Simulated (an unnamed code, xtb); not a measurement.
**Ranking isomers of C2H7NOSi**

10 gas-phase structures of C2H7NOSi, from a drawn sample of its isomers (lower ones may exist). Each was relaxed with GFN2-xTB; where two conformers were screened, the lower at r2SCAN-D4/def2-SVP is listed:

A. `C/C=N\[SiH2]O`, a singlet
B. `NC(=O)C[SiH3]`, a singlet
C. `N[Si@@H]1CCO1`, a singlet
D. `C=N[SiH2]OC`, a singlet
E. `[H]/N=C\CO[SiH3]`, a singlet
F. `CO/C=N/[SiH3]`, a singlet
G. `C/C=N/[SiH2]O`, a singlet
H. `C=NCO[SiH3]`, a singlet
I. `CO/C=N\[SiH3]`, a singlet
J. `C=CO[SiH2]N`, a singlet

Task: Make a reasoned guess at their ranking by r2SCAN-D4/def2-SVP single-point energy.

Result: Calculated order at r2SCAN-D4/def2-SVP: C (0.0), G (2.3), A (2.4), J (8.0), B (10.2), D (19.2), F (29.7), E (31.2), I (33.6), H (35.0) kcal/mol. Less than 1 kcal/mol parts G and A, so the order within that pair means little.

Energies above the lowest of each column, in kcal/mol; the last columns are at B3LYP-D3(BJ)/def2-SVP geometries and were run for some of them only (a dash: not run or not comparable):

```
structure  GFN2-xTB  HF/STO-3G  r2SCAN-D4/def2-SVP  B3LYP-D3(BJ)/def2-SVP  CCSD(T)/def2-SVP + ΔMP2/def2-TZVPP
        C      12.2        0.0                 0.0                    0.0                                 0.0
        G       1.6       23.4                 2.3                    1.3                                 3.3
        A       0.0       25.4                 2.4                    2.7                                 5.2
        J       8.1       29.4                 8.0                    4.6                                 8.0
        B      29.3       28.2                10.2                   13.2                                   –
        D      15.7       28.4                19.2                   17.7                                   –
        F      25.5       30.3                29.7                      –                                   –
        E      21.9       41.5                31.2                      –                                   –
        I      27.5       30.4                33.6                      –                                   –
        H      17.4       44.8                35.0                      –                                   –
```

CCSD(T)/def2-SVP + ΔMP2/def2-TZVPP puts C lowest of those it was run on; GFN2-xTB picks A. Flexible structures stand in one conformer each, not always the lowest. Frequencies (B3LYP-D3(BJ)/def2-SVP) were run for A, C, G, J alone. The ΔMP2 step shifts differences by up to 3.7 kcal/mol, which makes them less sure. ΔMP2 is the change of the MP2 energy from the smaller to the larger basis.

Over these structures GFN2-xTB departs from r2SCAN-D4/def2-SVP by 7.1 kcal/mol on average once a common shift is removed. The r2SCAN-D4/def2-SVP energy: about 1.6 s on a shared host (unnamed code, xtb 6.7.1).

Hardware for the timed runs behind this: 2 threads of Arm Neoverse V2. The machines were shared with other jobs. The unnamed code was a development build.
